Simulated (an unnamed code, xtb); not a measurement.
One start relaxed at several levels (xtb for GFN2-xTB, else the unnamed code in def2-TZVP with def2 ECPs; no orbitals frozen; the unnamed code runs restricted): [YH2]+, start shape: linear.

```xyz
3

Y      0.0000     0.0000     0.0000
H      0.6623     1.4039     1.4777
H     -0.6623    -1.4039    -1.4777
```
Charge +1, spin multiplicity 1.

The start has about D∞h symmetry, which a relaxation tends to keep; saddle points are then followed down their imaginary modes, and whether a run stops on one can hang on numerical noise. Bonds are judged by distance (1.2 times the sum of covalent radii, 1.32 for bridging hydrogen, 1.5 where pieces are held stiffly; atoms across a flat four-ring of two O, N, S or halogen bridges, and doubly bridged s-block atoms, are not joined).

```
level                 first stationary point  lowering from it (kcal/mol)         final structure  point group  Y–H bonds (Å)  lowest mode (cm⁻¹)  rough cost (core-s, shared machine)
--------  ----------------------------------  ---------------------------  ----------------------  -----------  -------------  ------------------  -----------------------------------
GFN2-xTB                             minimum                          0.0      same bonds, linear          D∞h          1.924                 332                                    -
HF        saddle of order 2, 673i, 673i cm⁻¹                         17.5  same bonds, bent, 113°          C2v          1.914                 546                                   20
MP2       saddle of order 2, 760i, 760i cm⁻¹                         22.2  same bonds, bent, 108°          C2v          1.892                 534                                   20
CCSD(T)   saddle of order 2, 787i, 787i cm⁻¹                         22.9                       …          C2v              …                   …                                   80
```

Q: Estimate the withheld CCSD(T) entries.

A: 
- CCSD(T), final structure: same bonds, bent, 107°
- CCSD(T), Y–H bonds (Å): 1.902
- CCSD(T), lowest mode (cm⁻¹): 527

CCSD(T): Frozen orbitals beyond the core potentials: 0.
